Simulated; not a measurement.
Nudged elastic band run: CH$_{6}$B$_{2}$S

The input (input.yaml):

```yaml
crystal:
  periodic: [false, false, false]
  atoms:
    - { symbol: B, position_ang: [-0.785996, 1.302487, -0.083798] }
    - { symbol: C, position_ang: [-0.377271, -0.028563, 0.616678] }
    - { symbol: B, position_ang: [1.019772, -0.442533, 0.021424] }
    - { symbol: S, position_ang: [1.313939, -1.810809, -1.094765] }
    - { symbol: H, position_ang: [-1.662635, 1.329111, -0.915] }
    - { symbol: H, position_ang: [-0.201643, 2.329361, 0.168048] }
    - { symbol: H, position_ang: [-0.160682, 0.202513, 1.678731] }
    - { symbol: H, position_ang: [-1.130899, -0.825713, 0.534301] }
    - { symbol: H, position_ang: [2.019544, 0.182092, 0.273505] }
    - { symbol: H, position_ang: [0.049071, -2.289145, -1.196124] }
basis:
  gaussian: { orbitals: def2-SVP }
hamiltonian:
  xc: b3lyp
neb:
  order_check: false
  images: 5
  f_tol: 0.03
  max_iterations: 60
  initial_path: idpp
  spring: 50.0
  final_atoms:
    - { symbol: B, position_ang: [-0.51682685, 1.41837382, 0.17015338] }
    - { symbol: C, position_ang: [-0.56991784, -0.11644773, 0.43697511] }
    - { symbol: B, position_ang: [0.23403483, -0.80154634, -0.72972593] }
    - { symbol: S, position_ang: [1.85220663, -1.55214979, -0.58012741] }
    - { symbol: H, position_ang: [-1.13864267, 1.90133389, -0.74602078] }
    - { symbol: H, position_ang: [0.1725939, 2.14657779, 0.84429814] }
    - { symbol: H, position_ang: [-0.20560053, -0.40586612, 1.43394129] }
    - { symbol: H, position_ang: [-1.61439311, -0.4530431, 0.28452858] }
    - { symbol: H, position_ang: [-0.19826665, -0.83881544, -1.85435494] }
    - { symbol: H, position_ang: [2.06801229, -1.34961598, 0.74333256] }
```

Launched with:

```bash
$ dft run input.yaml --threads 1 --pin off --max-ram 2048MiB --backend cpu --events-out ev --progress --plain --runs-dir out
```

Output, in part (warnings, iteration lines, the closing report on the highest movable image, with atoms numbered from 0):

```
NEB end point (image 0): max|allowed force component| = 7.014e-3 eV/Å (the criterion of neb.relax_end_points is 1.000e-2)
NEB end point (image 6): max|allowed force component| = 9.824e-3 eV/Å (the criterion of neb.relax_end_points is 1.000e-2)
NEB iter   1: max|band force component| = 1.294e0 eV/Å  barrier→ = 0.3393 eV  barrier← = 0.3392 eV  Δτ_max = 0.1492 Å  (175 SCF iters)
NEB iter   2: max|band force component| = 1.341e0 eV/Å  barrier→ = 0.2236 eV  barrier← = 0.2235 eV  Δτ_max = 0.0782 Å  (142 SCF iters)
NEB iter   3: max|band force component| = 3.927e-1 eV/Å  barrier→ = 0.1116 eV  barrier← = 0.1115 eV  CI = image 3  Δτ_max = 0.0357 Å  (147 SCF iters)
NEB iter   4: max|band force component| = 1.445e-1 eV/Å  barrier→ = 0.1017 eV  barrier← = 0.1016 eV  CI = image 3  Δτ_max = 0.0203 Å  (150 SCF iters)
NEB iter   5: max|band force component| = 5.902e-2 eV/Å  barrier→ = 0.1006 eV  barrier← = 0.1005 eV  CI = image 3  Δτ_max = 0.0075 Å  (130 SCF iters)
NEB iter   6: max|band force component| = 2.280e-2 eV/Å  barrier→ = 0.1003 eV  barrier← = 0.1002 eV  CI = image 3  Δτ_max = 0.0000 Å  (245 SCF iters)
Total energy: -13318.53905951 eV, -489.4472828071 hartree
Atom 0 at    -0.713519     1.490922    -0.008881 Å, force     0.003912     0.001548    -0.000683 eV/Å
Atom 1 at    -0.540196    -0.016611     0.306482 Å, force     0.001464    -0.019337     0.008082 eV/Å
Atom 2 at     0.851895    -0.409327    -0.356864 Å, force    -0.017398    -0.000822    -0.007656 eV/Å
Atom 3 at     1.575938    -2.045383    -0.309282 Å, force     0.002565    -0.000881     0.006506 eV/Å
Atom 4 at    -1.237251     1.852545    -1.037072 Å, force     0.004533     0.001007    -0.001644 eV/Å
Atom 5 at    -0.255444     2.333990     0.727026 Å, force     0.002686     0.002194    -0.002222 eV/Å
Atom 6 at    -0.461943    -0.261137     1.381393 Å, force    -0.003827     0.004437    -0.004684 eV/Å
Atom 7 at    -1.305296    -0.675995    -0.142286 Å, force     0.006171     0.005217     0.003641 eV/Å
Atom 8 at     1.550194     0.369496    -0.962048 Å, force    -0.003318     0.009251     0.002548 eV/Å
Atom 9 at     0.618821    -2.689698     0.404533 Å, force     0.003214    -0.002616    -0.003889 eV/Å
Dipole moment:    -0.162147    -0.256138     0.160886 e Å
```

The run converged. Another band between the same ends (5 images) ends at a top of the same energy, where a vibrational analysis finds 1 clearly imaginary mode.

Final band (atoms are numbered from 1 in the order of the input):

| image | path coordinate (Å) | energy (kJ/mol) | dihedral H8–C2–B3–S4 (°) |
| --- | --- | --- | --- |
| 0 | 0.00 | 0.0 | 17 |
| 1 | 0.92 | 1.9 | -6 |
| 2 | 1.84 | 6.9 | -31 |
| 3 | 2.76 | 9.7 | -58 |
| 4 | 3.68 | 6.8 | -86 |
| 5 | 4.61 | 1.8 | -113 |
| 6 | 5.54 | 0.0 | -139 |

Run time: 110 s on 1 thread of Arm Neoverse V2, with other jobs on the host, peak memory 0.17 GiB.
